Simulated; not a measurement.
The gradient vanishes at this geometry of HfO2 (point group C2v).

```xyz
3

O     -0.4115     0.0000    -0.8571
O      0.9282     0.0000    -0.2059
Hf    -0.5167     0.0000     1.0630
```
Charge 0, spin multiplicity 1.

Problem. Is this stationary point a minimum or a saddle point for PBE-D3(BJ)/def2-TZVP with def2 ECPs, restricted as run? Give the evidence from the Hessian.

Solution. Minimum. Modes (cm⁻¹): 586, 586, 892. The finite-difference Hessian keeps the D3 coordination weights fixed. Another start of this set ends 72.5 kcal/mol lower at this level (a bent chain O–Hf–O; C2v). Spin–orbit coupling is left out, which matters for heavy atoms. The multiplicity was held at 1; other spin states were not compared, and one may lie lower.
